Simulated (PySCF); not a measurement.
Species: C2H11NSi3.
InChI=1S/C2H11NSi3/c4-3-6-1-5-2-6/h3,6H,1-2,5H2,4H3

Torsions of this conformer, `[SiH3:1][NH:2][SiH:3]1[CH2:4][SiH2:5][CH2:6]1`: Si1–N2–Si3–C4 -38°.

The closed-shell ground state was solved at several levels (PySCF, density fitting, gas phase, non-relativistic). Isolated species at its GFN2-xTB geometry (one conformer only). GFN2-xTB frequencies show an imaginary mode (61i cm⁻¹), so this geometry is no minimum at that level.

```
          level  basis functions  HOMO (eV)  LUMO (eV)  gap (eV)  dipole (D)
B3LYP/def2-SVPD              220      -6.91      -0.19      6.72        0.94
  PBE0/pcSseg-1              178      -7.12       0.24      7.36        0.99
```

Q: What might PBE0/def2-SVPD (220 basis functions) give for the same quantities?

A: HOMO -7.14 eV, LUMO 0.01 eV, gap 7.15 eV, dipole 0.95 D.

Q: Over all these levels, which gives the widest orbital gap and which the narrowest?

A: PBE0/pcSseg-1 (global hybrid, 25 % exact exchange) has the widest, 7.36 eV, and B3LYP/def2-SVPD (global hybrid, 20 % exact exchange) the narrowest, 6.72 eV. Functional and basis both differ between the two, so the spread mixes both effects.

Q: How far do the dipole and the HOMO energy spread over the levels?

A: The dipole runs from 0.94 to 0.99 D (mean 0.96 D) and the HOMO from -7.14 to -6.91 eV.

Wall times with 17 atoms in the input: PBE0/pcSseg-1 NMR shielding, 26 s on one thread of Arm Neoverse V1; TDDFT B3LYP/def2-SVPD, 26 s on one thread of AMD EPYC 9R45; TDDFT PBE0/def2-SVPD, 37 s on one thread of Arm Neoverse V1. This isn't a like-for-like benchmark. The hosts were shared, so the times are rough.
